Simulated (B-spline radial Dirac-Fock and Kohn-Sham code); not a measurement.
Level of theory: Dirac-Fock orbitals of the configuration average with a finite nucleus; an atomic code on a B-spline grid.

**Question.** This computed X-ray form factor belongs to an atom or ion in its tabulated ground configuration. Which?

| sin θ/λ (Å⁻¹) | f₀ |
| --- | --- |
| 0.08 | 16.967 |
| 0.1 | 16.948 |
| 0.16 | 16.868 |
| 0.2 | 16.794 |
| 0.32 | 16.482 |
| 0.4 | 16.202 |
| 0.5 | 15.780 |
| 1.24 | 11.401 |
| 7.55 | 1.498 |

**Answer.** Xe³⁷⁺, with 17 electrons in [Ne] 3s2 3p5. f₀ tends to the number of electrons as s goes to zero, which the first rows give only roughly, and the rate of fall reflects the nuclear charge, 54.

**Question.** This computed X-ray form factor belongs to an atom or ion in its tabulated ground configuration. Which?

| sin θ/λ (Å⁻¹) | f₀ |
| --- | --- |
| 0.15 | 8.997 |
| 0.25 | 8.991 |
| 0.6 | 8.950 |
| 0.7 | 8.932 |
| 0.8 | 8.912 |
| 0.9 | 8.889 |
| 1.4 | 8.734 |
| 1.8 | 8.567 |
| 4 | 7.131 |

**Answer.** Md⁹²⁺, with 9 electrons in [He] 2s2 2p5. f₀ tends to the number of electrons as s goes to zero, which the first rows give only roughly, and the rate of fall reflects the nuclear charge, 101.

**Question.** This computed X-ray form factor belongs to an atom or ion in its tabulated ground configuration. Which?

```tsv
sin θ/λ (Å⁻¹)	f₀
0.05	4.000
0.1	3.999
0.45	3.982
0.5	3.978
1.2	3.876
1.4	3.832
1.8	3.730
4	2.942
6	2.252
```

**Answer.** Pt⁷⁴⁺, with 4 electrons in [He] 2s2. f₀ tends to the number of electrons as s goes to zero, which the first rows give only roughly, and the rate of fall reflects the nuclear charge, 78.

**Question.** This computed X-ray form factor belongs to an atom or ion in its tabulated ground configuration. Which?

```
sin θ/λ (Å⁻¹)      f₀
         0.05  25.945
          0.2  25.143
          0.4  22.808
         0.45  22.058
          0.5  21.264
          0.8  16.162
          0.9  14.552
          1.6   7.490
            3   4.122
```

**Answer.** Tc¹⁷⁺, with 26 electrons in [Ar] 3d8. f₀ tends to the number of electrons as s goes to zero, which the first rows give only roughly, and the rate of fall reflects the nuclear charge, 43.

**Question.** This computed X-ray form factor belongs to an atom or ion in its tabulated ground configuration. Which?

| sin θ/λ (Å⁻¹) | f₀ |
| --- | --- |
| 0.05 | 60.426 |
| 0.15 | 56.316 |
| 0.2 | 53.313 |
| 0.35 | 43.814 |
| 0.4 | 41.012 |
| 0.45 | 38.472 |
| 1.2 | 18.370 |
| 4 | 4.911 |
| 5 | 3.980 |

**Answer.** Tb⁴⁺, with 61 electrons in [Xe] 4f7. f₀ tends to the number of electrons as s goes to zero, which the first rows give only roughly, and the rate of fall reflects the nuclear charge, 65.
